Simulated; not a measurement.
`[SiH3]CBS` → `CBS` + `[SiH2]` at 700 K and 1 bar (silylene formation by 1,1-elimination).

Gas-phase electronic energies from the program, PBE0-D4/def2-TZVP geometries. CCSD(T)/CBS is the MP2 limit (def2-TZVPP, def2-QZVPP) plus CCSD(T) − MP2 in def2-TZVPP, frozen cores. This one scheme is used for every species. One conformer a species, not always the lowest.

```json
{"species": "`[SiH3]CBS`", "CCSD(T)/CBS energy (Eh)": "-753.94430", "H − E (kJ/mol)": "275.3", "S (J/(mol·K))": "459.2"}
{"species": "`CBS`", "CCSD(T)/CBS energy (Eh)": "-463.66090", "H − E (kJ/mol)": "209.1", "S (J/(mol·K))": "366.5"}
{"species": "`[SiH2]`", "CCSD(T)/CBS energy (Eh)": "-290.19011", "H − E (kJ/mol)": "56.3", "S (J/(mol·K))": "240.4"}
```

H − E and S are ideal-gas, rigid-rotor, harmonic terms from PBE0-D4/def2-TZVP, for one conformer and one mirror image of each species. 1 Eh = 2625.50 kJ/mol, R = 8.31446 J/(mol·K).

Task: By hand: ΔE, ΔH, ΔS and ΔG.

Result: ΔE = (-463.66090) + (-290.19011) − (-753.94430) = 0.09329 Eh = 244.9 kJ/mol. Δ(H − E) = 209.1 + 56.3 − 275.3 = -9.9, so ΔH = 235.0 kJ/mol. ΔS = 366.5 + 240.4 − 459.2 = 147.7 J/(mol·K). ΔG = 235.0 − 700 × (147.7)/1000 = 131.6 kJ/mol.

Task: By hand: the equilibrium constant, and the temperature at which ΔG would vanish if ΔH and ΔS stayed fixed.

Result: log₁₀ K = −ΔG/(RT ln 10) = -9.8. ΔG = 0 at ΔH/ΔS = 1591 K.

The number of gas molecules changes by +1, which sets the sign of ΔS. A doubt of 5 kJ/mol in ΔE shifts log₁₀ K by 0.4 here. Other conformers and mirror images would add mixing entropy, several J/(mol·K) or more a flexible species. Modes under 60 cm⁻¹, often nearly free rotors, make the harmonic entropy too high. These are equilibria of isolated gas molecules and say nothing of rates. Largest T1 diagnostic: 0.014 (customary marks: 0.02 for closed shells, 0.045 for open ones).

Wall times of runs on species here (3 to 11 atoms): CCSD(T)/def2-QZVPP single point, 2.1 s; PBE0-D4/def2-TZVPP single point (3 runs), 0.25 to 4.9 s each; PBE0-D4/def2-TZVP relaxation (3 runs), 1.3 to 56 s each; MP2/def2-QZVPP single point (2 runs), 12 to 34 s each; CCSD(T)/def2-TZVPP single point (3 runs), 0.35 s to 7.6 min each; PBE0-D4/def2-TZVP vibrational analysis (3 runs), 0.9 s to 3.5 min each. They ran on 2 threads of Arm Neoverse V1 (where recorded). Some hosts were shared, and the program was a development build.
